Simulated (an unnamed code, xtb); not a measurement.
Relaxing a trial structure of CBFN+

The starting geometry of this gas-phase singlet has its atoms placed at random.

```yaml
atoms:
  - { symbol: C, position_ang: [0.7342, 0.2426, -1.1132] }
  - { symbol: B, position_ang: [-0.9748, 1.4796, -0.2528] }
  - { symbol: F, position_ang: [-0.8983, 0.0385, 0.2008] }
  - { symbol: N, position_ang: [-0.1459, -1.2188, -0.5774] }
```

Problem. One run relaxed it with r2SCAN-D4/def2-SVP. What is a likely outcome?

Solution. It ends as `N#C[B+]F`. Distances that change by over a tenth: B2–F3 (1.51 → 1.23 Å). Contacts that close: C1–B2 (2.28 → 1.46 Å), C1–N4 (1.79 → 1.17 Å).

The energy falls by 12.77 eV over 15 steps:

```tsv
step	E − E(last) (eV)
1	12.768
3	8.184
4	6.204
6	2.185
7	1.410
9	0.681
10	0.418
12	0.057
13	0.000
15	0.000
```

Final geometry (Å):

```xyz
4

C     0.2211   -0.2229   -0.7929
B    -0.8429    0.4803   -0.0917
F    -1.7405    1.0734    0.4996
N     1.0776   -0.7890   -1.3575
```

From the same start GFN2-xTB reaches the same bonding as this run.

From so rough a start the end depends on the optimiser's path, so another program may land elsewhere. No frequencies were run, so the end isn't proven a minimum. Run with the unnamed code, 38 s on 1 thread of Intel(R) Xeon(R) Processor @ 2.50GHz (Skylake/Cascade Lake), on a shared host.
